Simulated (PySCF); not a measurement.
cyclopentadiene (C$_{5}$H$_{6}$), singlet, geometry from GFN2-xTB.

Input for PySCF:
```python
from pyscf import gto, scf, dft

mol = gto.Mole()
mol.atom = '''
    C    -0.95598982    0.74046675   -0.18042087
    C     0.31928344    1.14654821   -0.13970851
    C     1.20795229   -0.02950479    0.09797824
    C     0.23662075   -1.16012643    0.18479847
    C    -1.00734246   -0.69251146    0.02117299
    H    -1.82488021    1.35495894   -0.33600955
    H     0.69211177    2.14781454   -0.25441902
    H     1.78839080    0.07895790    1.01681441
    H     1.92285294   -0.16960675   -0.71579165
    H     0.53709637   -2.17783852    0.35412135
    H    -1.91871680   -1.26351985    0.03236258
'''
mol.basis = 'pc-1'
mol.verbose = 4
mol.build()

mf = dft.RKS(mol)
mf.xc = 'blyp'
mf = mf.density_fit(auxbasis='def2-universal-jkfit')
mf.kernel()
mf.analyze()
```

Q: What is the computed total energy (DF-BLYP/pc-1 run with PySCF)?

A: -193.971284 Ha

Q: Predict the nuclear repulsion energy from DF-BLYP/pc-1.

A: 157.9077 Eh

Q: What is the computed number of basis functions (DF-BLYP/pc-1)?

A: 100

Q: What HOMO-LUMO gap does DF-BLYP/pc-1 give?

A: 3.88 eV

Q: What HOMO energy does DF-BLYP/pc-1 give?

A: -5.14 eV

Q: What is the computed dipole moment (DF-BLYP/pc-1)?

A: 0.53 D
